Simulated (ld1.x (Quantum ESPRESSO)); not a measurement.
**PBE ultrasoft dataset for plutonium (Pu), fully relativistic all-electron reference.**

plutonium, ultrasoft, made with ld1.x (Quantum ESPRESSO) 7.5 (PBE, fully relativistic). Core [Xe] 4f14 5d10, reference 5f6 6s2 6p6 6d0 7s2 7p0. Waves: 6s (bound): rcut 1.80, rcutus 2.15 bohr; 7s (bound): rcut 1.80, rcutus 2.15 bohr; 6p (bound): rcut 2.90, rcutus 3.05 bohr; 7p (bound, empty): rcut 2.90, rcutus 3.05 bohr; 6d (bound, empty): rcut 4.10, rcutus 4.35 bohr; 6d channel at 0.6 Ry: rcut 4.10, rcutus 4.35 bohr; 5f (bound): rcut 1.45, rcutus 1.85 bohr; 5f channel at 1.35 Ry: rcut 1.45, rcutus 1.85 bohr. Local part: all-electron potential smoothed inside 3.70 bohr (lloc = -1). Core correction: Bessel-smoothed model core inside 0.90 bohr. Augmentation charge: PSQ, radius 1.30 bohr.

Open shells are filled in proportion to 2j + 1 (rel_dist='average').

Poles of the logarithmic derivatives, all-electron (AE) and pseudo (PS). s: poles at 0.1, 2.7 (AE) and 0.1, 2.7 (PS) Ry. p1/2: poles at 0.6, 3.3 (AE) and 0.6, 3.2 (PS) Ry. p3/2: poles at -1.5, 0.9, 3.8 (AE) and -1.5, 0.9, 3.6 (PS) Ry. d3/2: poles at 0.0, 1.9 (AE) and 0.0, 1.7 (PS) Ry. d5/2: poles at 0.1, 2.0 (AE) and 0.1, 1.7 (PS) Ry. f5/2: poles at -0.2, 1.5, 3.9 (AE) and -0.2, 1.5, 4.0 (PS) Ry. f7/2: poles at -0.1, 1.5, 3.9 (AE) and -0.1, 1.5, 4.0 (PS) Ry. Test radius 4.71 bohr.

* Configuration tests: test run stopped at test 1 of 7 (negative rho)
* Lowest eigenvalue of the overlap operator: 0.08 (p1/2 channel)
* Density cutoff estimated by the generator: 372 Ry

An occupied level of the Bessel-basis test differs from the generator's by 0.02 Ry, so cutoffs and ghosts were not judged.

Cost: the calculation behind this needed 3.5 s of wall time on one thread (processor not recorded).
